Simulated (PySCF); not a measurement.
What does the PBE0-D3(BJ)/def2-SVP structure of trans-Sn(NCMe)2Cl4, `CC#[N]->[Sn]([Cl])([Cl])([Cl])([Cl])<-[N]#CC` look like in three dimensions?

```xyz
17
C4H6Cl4N2Sn angstrom
Sn     0.084    0.015    0.004
N      0.079   -0.010    2.321
C      0.022   -0.015    3.470
C     -0.051   -0.021    4.913
H      0.445    0.875    5.313
H      0.446   -0.919    5.305
H     -1.105   -0.022    5.227
N      0.057    0.027   -2.313
C      0.001    0.016   -3.462
C     -0.070    0.002   -4.906
H     -0.704   -0.834   -5.236
H      0.940   -0.121   -5.324
H     -0.500    0.947   -5.264
Cl     2.470    0.028   -0.014
Cl    -2.304    0.002    0.014
Cl     0.068    2.401    0.033
Cl     0.093   -2.373   -0.018
```

Any rigid rotation of these coordinates is as good. Atoms count from 1 in this order. Sn1 (tin bonded to 4 Cl and 2 N) is octahedral (the three widest angles are 179.8°, 179.8° and 179.1°, the others run from 89.6° to 90.6°). All 4 Cl–Sn bonds measure 2.385 to 2.389 Å.

Bonds between heavy atoms (Å): Sn1–N2 2.317, Sn1–N8 2.317, Sn1–Cl14 2.385, Sn1–Cl15 2.389, Sn1–Cl16 2.387, Sn1–Cl17 2.387, N2–C3 1.150, C3–C4 1.445, N8–C9 1.150, C9–C10 1.445.

Computed with PySCF 2.14.0, PBE0-D3(BJ)/def2-SVP geometry optimisation, gas phase, def2 core potentials past Kr.

Point group: near C2h, missed by 0.39 Å at most; the miss may be what the optimiser left on a soft mode. PBE0-D3(BJ)/def2-SVP frequencies: not computed here.

Run time: the PBE0-D3(BJ)/def2-SVP geometry optimisation behind this (17 atoms in its input) took 5.4 min on one thread of Arm Neoverse V2, with a peak memory of 1.2 GiB. The host was shared with other jobs, which can slow a run.
